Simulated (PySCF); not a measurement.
A side-by-side comparison of computed properties.

First species: C3H11NSi2.
Bonds: C1–N2, N2–Si3, Si3–C4, C4–Si5, Si5–C6, Si3–C6. Hydrogens: H7, H8, H9 on C1; H10 on N2; H11 on Si3; H12, H13 on C4; H14, H15 on Si5; H16, H17 on C6.

Second species: CF3CH(OH)CH3, C3H5F3O.
Numbering: `[CH3:1][C@H:2]([OH:3])[C:4]([F:5])([F:6])[F:7]` (hydrogens: H8, H9, H10 on C1; H11 on C2; H12 on O3)

Levels: PBE0/pcSseg-1 for dipole moment, HOMO energy, LUMO energy and HOMO–LUMO gap; GFN2-xTB for rotational constant A and rotational constant C. Geometries: GFN2-xTB. Each species is one conformer at its optimised geometry, gas phase, non-relativistic unless stated; the electronic structure was computed with PySCF and density fitting.

Dipoles, sizes and rotational constants follow the conformer. The torsions of the flexible species, by atom-mapped SMILES:
- `[CH3:1][NH:2][SiH:3]1[CH2:4][SiH2:5][CH2:6]1`: C1–N2–Si3–C4 -173°
- `[CH3:1][C@H:2]([OH:3])[C:4]([F:5])([F:6])[F:7]`: C1–C2–C4–F5 -65°, H–O3–C2–C1 -177°

Values for the first species:

- Dipole moment: 1.43 D
- HOMO energy: -6.66 eV
- LUMO energy: 0.35 eV
- HOMO–LUMO gap: 7.01 eV
- Rotational constant A: 5.052 GHz
- Rotational constant C: 1.203 GHz

(1) Estimate the same properties for the second species, and the change in each.

Answers

(1) 
| property | first | second | second less first |
| --- | --- | --- | --- |
| dipole moment | 1.43 D | 1.59 D | +0.16 D |
| HOMO energy | -6.66 eV | -8.65 eV | -1.99 eV |
| LUMO energy | 0.35 eV | 1.25 eV | +0.90 eV |
| HOMO–LUMO gap | 7.01 eV | 9.90 eV | +2.89 eV |
| rotational constant A | 5.052 GHz | 3.536 GHz | -1.516 GHz |
| rotational constant C | 1.203 GHz | 1.965 GHz | +0.762 GHz |

On the first: A dipole of 1.43 D is allowed in C1, and pure rotational transitions are dipole-allowed. The dipole equals about 4.8 × 10⁻³⁰ C·m (1 D = 3.33564 × 10⁻³⁰ C·m).

On the second: The dipole matches unit charges of opposite sign 0.33 Å apart (1 e·Å = 4.8032 D).

Run times: of two timed runs behind this (PBE0/pcSseg-1 NMR shielding; inputs of 12 to 17 atoms), the shorter took 14 s of wall time and the longer 41 s, on one thread of Arm Neoverse V1 (where recorded). Some hosts were shared, so the times are rough.
